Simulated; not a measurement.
Results of a calculation; reference values are marked as such.
Pm15+, configuration [Kr] 4d10. Level of theory: Dirac Kohn-Sham, LDA (Slater exchange, Perdew-Wang correlation), spin-unpolarised, spherical densities, finite nucleus; Fermi nuclear charge, rms radius 4.962 fm (a radial shooting solver on a logarithmic mesh with Libxc functionals).

Normalised radial functions P(r) = r R(r) (large component), r in bohr:

```
   r/bohr * 4s1/2 (the largest magnitude, 1.56, reaches the edge; | marks zero)
0.0009349                             | *
 0.001054                             | *
 0.001198                             | *
 0.001351                             | *
 0.001535                             | *
 0.001731                             |  *
 0.001967                             |  *
 0.002236                             |  *
 0.002521                             |  *
 0.002865                             |   *
  0.00323                             |   *
 0.003672                             |   *
  0.00414                             |    *
 0.004705                             |    *
 0.005348                             |    *
 0.006029                             |     *
 0.006853                             |     *
 0.007726                             |     *
 0.008781                             |      *
 0.009901                             |      *
  0.01125                             |      *
  0.01279                             |     *
  0.01442                             |     *
  0.01639                             |     *
  0.01848                             |    *
    0.021                             |   *
  0.02368                             | *
  0.02691                             |*
  0.03059                            *|
  0.03449                          *  |
   0.0392                        *    |
   0.0442                      *      |
  0.05023                    *        |
  0.05664                   *         |
  0.06437                  *          |
  0.07316                   *         |
  0.08249                    *        |
  0.09375                       *     |
   0.1057                          *  |
   0.1201                             | *
   0.1355                             |      *
    0.154                             |          *
    0.175                             |              *
   0.1973                             |               *
   0.2242                             |              *
   0.2528                             |          *
   0.2873                             |   *
    0.324                         *   |
   0.3682                 *           |
   0.4185         *                   |
   0.4718    *                        |
   0.5363  *                          |
   0.6046   *                         |
   0.6872      *                      |
   0.7748           *                 |
   0.8806                *            |
    1.001                     *       |
    1.128                        *    |
    1.283                           * |
    1.446                            *|
    1.644                             *
    1.853                             *
    2.106                             *
```

4s1/2: eigenvalue -616.20 eV, 3 radial nodes at r = 0.0284, 0.113, 0.307 bohr, <r> = 0.579 bohr, 90 % of the charge inside 0.828 bohr.

The calculation behind this took 0.08 s on one thread (processor not recorded).
